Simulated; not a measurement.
Results of a calculation; reference values are marked as such.
Ar8+, 10 electrons, occupied as 1s1 2s2 2p6 3s1 (not the ground configuration). Level of theory: scalar-relativistic Kohn-Sham, PBE, spin-polarised, spherical densities, finite nucleus; open shells are filled with parallel spins first; Fermi nuclear charge, rms radius 3.4274 fm (a radial shooting solver on a logarithmic mesh with Libxc functionals).

X-ray form factor f0, the Fourier transform of the density (f0(0) = 10):

sin(theta)/lambda (1/angstrom)  f0 (electrons)
0.05                                     9.953
0.1                                      9.816
0.15                                     9.598
0.2                                      9.314
0.25                                     8.979
0.3                                      8.612
0.4                                      7.831
0.5                                      7.052
0.6                                      6.307
0.8                                      4.937
1                                        3.739
1.25                                     2.549
1.5                                      1.729
2                                        0.919

Time and hardware: the run behind this took 0.16 s of wall time on one thread (processor not recorded).
